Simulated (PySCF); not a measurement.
# Electric field gradients and quadrupole coupling constants

Species: C4H7ClSi.
SMILES with atom numbers: `[Cl:1][C@H:2]1[CH:3]=[CH:4][CH2:5][SiH2:6]1` (hydrogens: H7 on C2; H8 on C3; H9 on C4; H10, H11 on C5; H12, H13 on Si6)

Geometry (GFN2-xTB, Å), atoms numbered from 1 in this order:
```xyz
13
C4H7ClSi angstrom
Cl    -1.9326   -0.4716    1.8622
C     -1.3071   -0.2903    0.1739
C     -0.8196    1.1063   -0.0010
C      0.4782    1.3000   -0.1751
C      1.4000    0.1187   -0.2236
Si     0.2430   -1.3935   -0.0953
H     -2.1685   -0.5037   -0.4582
H     -1.5332    1.9146    0.0575
H      0.9023    2.2870   -0.2906
H      1.9852    0.1406   -1.1441
H      2.1205    0.1838    0.5938
H      0.4983   -2.2678    1.0433
H      0.1293   -2.1237   -1.3605
```

Field gradients from the PBE0/pcSseg-1 density (PySCF, non-relativistic), principal values in atomic units, ordered |Vxx| ≤ |Vyy| ≤ |Vzz|:

```csv
atom,Vxx,Vyy,Vzz
Cl1,-1.9313,-1.9928,3.9241
```

**Question.** Find the asymmetry η = (Vxx − Vyy)/Vzz and the couplings χ = eQV/h (234.96 MHz × Q in barn × V in au), with Q(35Cl) = −0.0817 b.

**Answer.** 
| atom | environment | nucleus | η | χzz (MHz) | χxx (MHz) | χyy (MHz) |
| --- | --- | --- | --- | --- | --- | --- |
| Cl1 | alkyl chlorine | 35Cl | 0.02 | -75.33 | 37.08 | 38.25 |

The gradient is axial or nearly so (η below 0.05) at Cl1. The tensor is traceless: Vxx + Vyy + Vzz = 0.

**Question.** What is Vzz at Cl1 in SI units (1 au = 9.71736 × 10²¹ V/m²)?

**Answer.** 3.9241 au = 38.132 × 10²¹ V/m².

**Question.** And the gradient at the other heavy atoms, for which no coupling is worked out here?

**Answer.** 
```csv
atom,environment,Vzz (au),η
C2,sp3 C–Cl carbon,0.507,0.27
C3,alkene CH carbon,0.254,0.91
C4,alkene CH carbon,0.325,0.63
C5,sp3 carbon bound to silicon,-0.079,0.93
Si6,SiH2 silicon,0.304,0.27
```

Were the hydrogens deuterons (Q(2H) = 0.00286 b), χzz would run from 108 kHz (H13) to 222 kHz (H8 and H9).

Isolated species at its GFN2-xTB geometry, gas phase. GFN2-xTB bond lengths can be off by several hundredths of an ångström, more for odd bonds, and the gradients follow them. These gradients aren't converged with respect to the basis.

These values come from a run that also computed NMR shieldings. The run took 56 s wall, 44 s CPU on one thread of an Intel Xeon at 2.50 GHz (shared host), and the process peaked at 0.71 GiB of memory.
